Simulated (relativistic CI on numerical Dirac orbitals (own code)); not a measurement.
# Level scheme of Sg8+

Method of calculation: Dirac-Coulomb-Breit CI, orbitals from a KLI potential per configuration, a model potential for QED, unscaled Slater integrals (own radial code, finite nucleus).

Configurations in the expansion (outside the closed core [Kr] 4d10 4f14 5s2): 5p⁶5d¹⁰5f¹²6s²6p⁶, 5p⁶5d¹⁰5f¹⁴6s²6p⁴, 5p⁶5d¹⁰5f¹³6s²6p⁵, 5p⁶5d¹⁰5f¹²6s²6p⁵6d, 5p⁶5d¹⁰5f¹³6s²6p⁴6d, 5p⁶5d¹⁰5f¹⁰6s²6p⁶6d², 5p⁶5d¹⁰5f¹⁴6s6p⁵, 5p⁶5d¹⁰5f¹¹6s²6p⁶6d, 5p⁶5d¹⁰5f¹³6s²6p⁴7s, 5p⁶5d¹⁰5f¹⁴6p⁶, 5p⁶5d¹⁰5f¹³6s6p⁶, 5p⁶5d¹⁰5f¹¹6s²6p⁶7s, 5p⁶5d¹⁰5f¹¹6s²6p⁶5g, 5p⁶5d¹⁰5f¹²6s²6p⁵7s, 5p⁶5d¹⁰5f¹²6s6p⁶6d, 5p⁶5d¹⁰5f¹³6s²6p⁴7p, 5p⁶5d¹⁰5f¹³6s²6p⁴6f, 5p⁶5d¹⁰5f¹²6s²6p⁵6g, 5p⁶5d¹⁰5f¹³6s²6p⁴5g, 5p⁶5d¹⁰5f¹²6s6p⁶6f, 5p⁶5d¹⁰5f¹¹6s²6p⁶7d, 5p⁶5d¹⁰5f¹³6s²6p⁴6g, 5p⁶5d¹⁰5f¹¹6s²6p⁶8s, 5p⁶5d⁹5f¹³6s²6p⁶, 5p⁶5d¹⁰5f¹²6s²6p⁵8s, 5p⁶5d¹⁰5f¹³6s6p⁵7p, 5p⁶5d¹⁰5f¹³6p⁶6d, 5p⁶5d¹⁰5f¹³6p⁶7s, 5p⁶5d⁹5f¹⁴6s²6p⁵, 5p⁵5d¹⁰5f¹⁴6s6p⁶, 5p⁵5d⁹5f¹⁴6s²6p⁶. Levels of other configurations are missing.

```tsv
No.	Configuration	Term	J	E (cm⁻¹)	%	Next component (%)
1	5p⁶5d¹⁰5f¹³6s²6p⁵	³F	4	0	62	12 ¹G
2	5p⁶5d¹⁰5f¹³6s²6p⁵	¹F	3	3067	51	35 ³D
3	5p⁶5d¹⁰5f¹³6s²6p⁵	³G	5	5810	100	
4	5p⁶5d¹⁰5f¹⁴6s²6p⁴	³P	2	5915	52	25 ¹D
5	5p⁶5d¹⁰5f¹²6s²6p⁶	³H	6	7962	96	4 ¹I
6	5p⁶5d¹⁰5f¹²6s²6p⁶	³F	4	15626	44	30 ¹G
7	5p⁶5d¹⁰5f¹³6s²6p⁵	¹D	2	19332	32	21 5p⁶5d¹⁰5f¹²6s²6p⁶ ¹D
8	5p⁶5d¹⁰5f¹³6s²6p⁵	³F	3	28126	52	19 ³G
9	5p⁶5d¹⁰5f¹⁴6s²6p⁴	¹S	0	28517	52	30 ³P
10	5p⁶5d¹⁰5f¹³6s²6p⁵	³D	2	32060	48	16 5p⁶5d¹⁰5f¹²6s²6p⁶ ³F
11	5p⁶5d¹⁰5f¹²6s²6p⁶	³H	5	35954	100	
12	5p⁶5d¹⁰5f¹²6s²6p⁶	³F	4	38451	33	20 5p⁶5d¹⁰5f¹³6s²6p⁵ ¹G
13	5p⁶5d¹⁰5f¹³6s²6p⁵	³F	2	40205	39	15 5p⁶5d¹⁰5f¹²6s²6p⁶ ¹D
14	5p⁶5d¹⁰5f¹²6s²6p⁶	³F	3	44365	92	4 5p⁶5d¹⁰5f¹³6s²6p⁵ ³F
15	5p⁶5d¹⁰5f¹³6s²6p⁵	³D	1	45202	100	
16	5p⁶5d¹⁰5f¹³6s²6p⁵	³G	4	47024	33	28 ¹G
17	5p⁶5d¹⁰5f¹²6s²6p⁶	³P	2	59343	55	42 ³F
18	5p⁶5d¹⁰5f¹²6s²6p⁶	³P	0	61865	69	15 ¹S
19	5p⁶5d¹⁰5f¹²6s²6p⁶	¹I	6	65245	96	4 ³H
20	5p⁶5d¹⁰5f¹²6s²6p⁶	³H	4	69360	60	33 ¹G
21	5p⁶5d¹⁰5f¹²6s²6p⁶	³P	1	69393	99	
22	5p⁶5d¹⁰5f¹²6s²6p⁶	¹D	2	85709	49	26 ³P
23	5p⁶5d¹⁰5f¹²6s²6p⁶	¹S	0	127811	75	22 ³P
24	5p⁶5d¹⁰5f¹⁴6s²6p⁴	³P	1	243238	100	
25	5p⁶5d¹⁰5f¹³6s²6p⁵	³D	3	251059	58	27 ³F
26	5p⁶5d¹⁰5f¹⁴6s²6p⁴	¹D	2	252375	61	27 ³P
27	5p⁶5d¹⁰5f¹³6s²6p⁵	³G	4	256567	39	38 ¹G
28	5p⁶5d¹⁰5f¹³6s²6p⁵	³G	3	274212	75	18 ¹F
29	5p⁶5d¹⁰5f¹³6s²6p⁵	¹D	2	293864	35	34 ³F
30	5f¹³6p⁴(3P)<4G°>6d	⁵D°	4	294110	47	26 ³F°
31	5f¹³6p⁴(1D)<2G°>6d	³D°	3	295673	40	26 ⁵P°
32	5f¹³6p⁴(3P)<4G°>6d	⁵F°	5	301909	25	18 ³G°
33	5f¹²(3H)6p⁵<4I°>6d	⁵G°	6	303774	60	15 ⁵H°
34	5f¹³6p⁴(3P)<4G°>6d	⁵H°	6	304460	23	20 ³H°
35	5f¹³6p⁴(1D)<2G°>6d	³H°	5	305203	23	16 ³G°
36	5f¹³6p⁴(3P)<4D°>6d	³G°	4	305894	23	14 ¹G°
37	5f¹³6p⁴(3P)<2D°>6d	³G°	3	306542	48	15 ³F°
38	5p⁶5d¹⁰5f¹³6s²6p⁴6d	³G°	4	307352	18	18 ³F°
39	5f¹³6p⁴(3P)<2D°>6d	³P°	0	308628	61	22 ¹S°
40	5f¹³6p⁴(3P)<4G°>6d	³I°	7	309047	27	24 ⁵I°
41	5f¹³6p⁴(3P)<2D°>6d	³F°	2	309598	25	17 ³D°
42	5f¹³6p⁴(1D)<2F°>6d	³P°	2	309694	30	13 ³D°
43	5f¹²(3H)6p⁵<4H°>6d	⁵F°	5	310197	28	14 ⁵G°
44	5f¹³6p⁴(3P)<4G°>6d	⁵G°	6	310429	26	18 ³H°
45	5f¹²(1G)6p⁵<2H°>6d	³F°	4	311534	20	17 ³G°
```

Energies count from the lowest computed level; ° marks odd parity. Percentages are summed over parent terms; the parents shown are those of the largest component, closed shells are left out there, and <> holds an intermediate term.

The mean weight of the leading LS term, summed over parents, in these 45 levels is 53 %, and that of the leading jj configuration (from the same eigenvectors) 81 %, so jj coupling describes them better and the LS labels are nominal.

At this charge configurations can still be misplaced by up to about 7 % of their energy. Levels and lines within the n = 5 or 6 shells can be off by up to 10 % or somewhat more, and those that change n by about 2 %, since core polarisation is missing. Levels that differ in their count of f electrons can be misplaced by several ten thousand cm⁻¹, since the correlation energy of f electrons is missing or only estimated; rates across such gaps can be off by orders of magnitude. The computed lowest level isn't the tabulated ground level, which NIST ASD gives as 5f12 3H6.

LS names give the leading component of a level, which can be under half, so a name can repeat, a term be missing and a line seem to break the LS rules.

The run behind this took 27 s of wall time on one thread (processor not recorded).
